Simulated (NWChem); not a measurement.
Species: C3H3FO; SMILES C1(OCC=1)F

```xyz
8

F     -0.0614    -1.7629     0.0000
C      0.0890    -0.4573     0.0000
C      1.0794     0.4391     0.0000
C     -0.0353     1.4650     0.0000
O     -1.0176     0.3391     0.0000
H      2.1555     0.4484     0.0000
H     -0.1775     2.0626    -0.9037
H     -0.1775     2.0626     0.9037
```
Atoms are numbered in this order, from 1.

All runs: NWChem. All runs use the structure optimised with B3LYP/6-31G* (spherical d). GIAO values for the isolated, static molecule; σ is the absolute isotropic shielding, δ = σ(reference) − σ with the isolated reference molecule computed at the same levels (13C: tetramethylsilane, 19F: trichlorofluoromethane, 1H: tetramethylsilane, 17O: water).

```
level               δ F1 (ppm)  δ C2 (ppm)  δ C3 (ppm)  δ C4 (ppm)  δ O5 (ppm)  δ H6 (ppm)  δ H7 (ppm)
------------------  ----------  ----------  ----------  ----------  ----------  ----------  ----------
PBE/pcSseg-1             -85.9       161.0        71.9        71.8       203.0        4.32        4.62
PBE0/pcSseg-1       (withheld)  (withheld)  (withheld)  (withheld)  (withheld)  (withheld)        4.58
BHandHLYP/pcSseg-1       -55.4       165.3        76.1        69.4       174.4        4.52        4.58
```

Problem. Complete the blanks.

Solution. 
- PBE0/pcSseg-1, δ F1 (ppm): -68.1
- PBE0/pcSseg-1, δ C2 (ppm): 162.4
- PBE0/pcSseg-1, δ C3 (ppm): 74.5
- PBE0/pcSseg-1, δ C4 (ppm): 70.2
- PBE0/pcSseg-1, δ O5 (ppm): 187.1
- PBE0/pcSseg-1, δ H6 (ppm): 4.43
